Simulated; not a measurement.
All-electron atom: Cd II in [Kr] 4d10 6s1 (not the ground configuration). Method: Dirac Kohn-Sham, SOGGA, spin-unpolarised, spherical densities, finite nucleus; Fermi nuclear charge, rms radius 4.6087 fm; computed with a radial shooting solver on a logarithmic mesh with Libxc functionals.

Unscreened Slater integrals over Kohn-Sham orbitals (hartree). Large and small components are both included. Empty in this configuration: 5s1/2.

integral,value
"F0(6s1/2,6s1/2)",0.14589
"F0(6s1/2,4d5/2)",0.19367
"G2(6s1/2,4d5/2)",0.0088850
"F0(6s1/2,4d3/2)",0.19381
"G2(6s1/2,4d3/2)",0.0086959
"F0(6s1/2,4p3/2)",0.19615
"G1(6s1/2,4p3/2)",0.0047154
"F0(6s1/2,5s1/2)",0.18195
"G0(6s1/2,5s1/2)",0.011031
"F0(4d5/2,4d5/2)",0.72034
"F2(4d5/2,4d5/2)",0.35653
"F4(4d5/2,4d5/2)",0.23245
"F0(4d5/2,4d3/2)",0.72515
"F2(4d5/2,4d3/2)",0.35895
"G2(4d5/2,4d3/2)",0.35874
"G4(4d5/2,4d3/2)",0.23396
"F0(4d5/2,4p3/2)",0.80606
"F2(4d5/2,4p3/2)",0.39661
"G1(4d5/2,4p3/2)",0.50031
"G3(4d5/2,4p3/2)",0.30542
"F0(4d5/2,5s1/2)",0.43573
"G2(4d5/2,5s1/2)",0.071168
"F0(4d3/2,4d3/2)",0.73006
"F2(4d3/2,4d3/2)",0.36150
"F0(4d3/2,4p3/2)",0.81272
"F2(4d3/2,4p3/2)",0.40141
"G1(4d3/2,4p3/2)",0.50757
"G3(4d3/2,4p3/2)",0.31003
"F0(4d3/2,5s1/2)",0.43664
"G2(4d3/2,5s1/2)",0.068814
"F0(4p3/2,4p3/2)",0.92747
"F2(4p3/2,4p3/2)",0.48511
"F0(4p3/2,5s1/2)",0.45040
"G1(4p3/2,5s1/2)",0.029251
"F0(5s1/2,5s1/2)",0.35713

Cost: the calculation behind this took 0.19 s of wall time on one thread of Arm Neoverse N1. The host was shared with other jobs.
